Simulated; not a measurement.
Start from `BCBS` and change one atom or group to get `FCCBS`.

PBE0-D4/def2-TZVP geometries, multiplicity 1. Each molecule was computed in one conformer, which needn't be the lowest.

```tsv
property	`BCBS`
LUMO energy (PBE/def2-TZVPP) / eV	-2.83
HOMO energy (B3LYP/def2-TZVPP) / eV	-7.95
HOMO–LUMO gap (PBE/def2-TZVPP) / eV	4.22
HOMO energy (PBE/def2-TZVPP) / eV	-7.06
HOMO–LUMO gap (ωB97M-V/def2-TZVPP) / eV	10.44
HOMO energy (ωB97M-V/def2-TZVPP) / eV	-10.37
```

Problem. Give the same properties after the change, and the shifts. (Estimate.)

Solution. The program gave:
| property | `FCCBS` | shift |
| --- | --- | --- |
| LUMO energy (PBE/def2-TZVPP) / eV | -1.90 | 0.93 |
| HOMO energy (B3LYP/def2-TZVPP) / eV | -7.99 | -0.04 |
| HOMO–LUMO gap (PBE/def2-TZVPP) / eV | 5.18 | 0.96 |
| HOMO energy (PBE/def2-TZVPP) / eV | -7.08 | -0.02 |
| HOMO–LUMO gap (ωB97M-V/def2-TZVPP) / eV | 11.52 | 1.08 |
| HOMO energy (ωB97M-V/def2-TZVPP) / eV | -10.44 | -0.07 |

With PBE0 the HOMO falls by 0.05 eV and the LUMO rises by 0.96 eV, so the gap widens by about 1.01 eV. PBE moves the HOMO by -0.02 eV and ωB97M-V by -0.07 eV.

B3LYP here is the variant with VWN-RPA as its local correlation; programs differ in this.

Positive LUMOs are unbound, so they and the gaps depend on the basis.

Wall times of runs on species here (10 to 11 atoms): PBE0-D4/def2-TZVPP single point (2 runs), 2.9 to 9.6 s each on 2 to 4 threads; PBE0-D4/def2-TZVP vibrational analysis, 5.5 min on 2 threads. They ran on Arm Neoverse V1 or Intel Xeon at 2.5 GHz. The hosts were shared, and the program was a development build.
